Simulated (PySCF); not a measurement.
Al(Cl)(Me)(Et) (C3H8AlCl), SMILES C[CH2][Al]([Cl])[CH3]. Heavy atoms are numbered as in [Al:1]([Cl:2])([CH3:3])[CH2:7][CH3:8]. Hydrogens are named by the atom that carries them.

Geometry optimised at B3LYP-D3(BJ)/def2-SVP. The values are those of a single conformer.

Computed with PySCF with B3LYP/def2-TZVP.

ESP charges are fitted to the potential on shells at 1.4 to 2.0 van der Waals radii. Atomic charges (e), one atom of each kind:

| atom | Mulliken | meta-Löwdin | Löwdin | ESP fit | IAO |
|---|---|---|---|---|---|
| Al1 | 0.60 | 0.88 | -0.08 | 0.80 | 1.05 |
| Cl2 | -0.29 | -0.36 | 0.25 | -0.35 | -0.38 |
| C3 (CH3) | -0.54 | -0.65 | -0.49 | -0.83 | -0.81 |
| H on C3 | 0.13 | 0.13 | 0.14 | 0.19 | 0.16 |
| C7 (CH2) | -0.37 | -0.49 | -0.43 | -0.14 | -0.62 |
| C8 (CH3) | -0.32 | -0.31 | -0.33 | -0.17 | -0.39 |
| H on C7 | 0.11 | 0.11 | 0.15 | 0.01 | 0.14 |
| H on C8 | 0.11 | 0.10 | 0.12 | 0.03 | 0.13 |
